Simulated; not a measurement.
All-electron atom: Rf IV in [Rn] 5f14 7s1 (the NIST ground configuration).

Calculated with a radial shooting solver on a logarithmic mesh with Libxc functionals: Dirac Kohn-Sham, PW91, spin-unpolarised, spherical densities, finite nucleus; Fermi nuclear charge, rms radius 5.95 fm (estimated from 0.836 A^(1/3) + 0.57 fm).

Energy parts (eV):
part                       energy
total                 -1053466.36
kinetic                1397495.61
electron-nucleus      -2816638.09
Hartree                 382212.76
exchange-correlation    -16536.64

Orbitals (lengths in bohr, moments of r in powers of bohr; <r^-3> diverges for s and p1/2):
orbital  occ.  eigenvalue (eV)  <r^-3>       <r^4>   <1/r>
1s1/2       2        -157159.6       -   9.893e-08   155.8
2s1/2       2        -30855.64       -  0.00001250   40.68
2p1/2       2        -29947.71       -   6.791e-06   40.87
2p3/2       4        -22754.60   55720  0.00001646   26.31
3s1/2       2        -8102.885       -   0.0004451   14.53
3p1/2       2        -7671.714       -   0.0003663   14.49
3p3/2       4        -5962.325   14610   0.0006946   10.61
3d3/2       4        -5285.322    2632   0.0004254   10.51
3d5/2       6        -4967.780    1864   0.0005050   9.848
4s1/2       2        -2227.862       -    0.008539   6.223
4p1/2       2        -2023.164       -    0.008390   6.126
4p3/2       4        -1551.032    4122     0.01469   4.802
4d3/2       4        -1229.494   715.6     0.01438   4.632
4d5/2       6        -1147.804   490.6     0.01659   4.396
4f5/2       6        -724.1955   129.6     0.01469   4.168
4f7/2       8        -700.9847   119.1     0.01571   4.080
5s1/2       2        -548.7786       -      0.1337   2.845
5p1/2       2        -461.7222       -      0.1512   2.736
5p3/2       4        -335.1740    1096      0.2687   2.223
5d3/2       4        -208.0285   165.8      0.3953   2.006
5d5/2       6        -189.5530   111.1      0.4656   1.909
5f5/2       6         -47.2261   17.62       1.991   1.432
5f7/2       8         -44.2207   15.69       2.283   1.390
6s1/2       2        -105.0260       -       3.023   1.194
6p1/2       2         -77.7690       -       4.542   1.074
6p3/2       4         -56.8171   168.6       9.531  0.8586
7s1/2       1         -27.9781       -       94.28  0.4704

The highest occupied level is 7s1/2 at -27.978 eV. The density falls to 0.001 e/bohr^3 at r = 3.81 bohr. For comparison, the ionisation energy in NIST's Atomic Spectra Database is 31.87 eV (theoretical). In exact Kohn-Sham theory the highest level is minus the ionisation energy, but local and semilocal functionals leave it too shallow, through self-interaction and a potential that decays too fast; potentials with the right tail come closer.

Run on one thread of a shared host, so times are rough (Arm Neoverse N1): 0.27 s of CPU time, 0.28 s wall, 15 iterations on 2297 mesh points.

Beside tabulated values, note that spin-unpolarised runs miss the spin-polarisation part of the exchange energy of open shells.
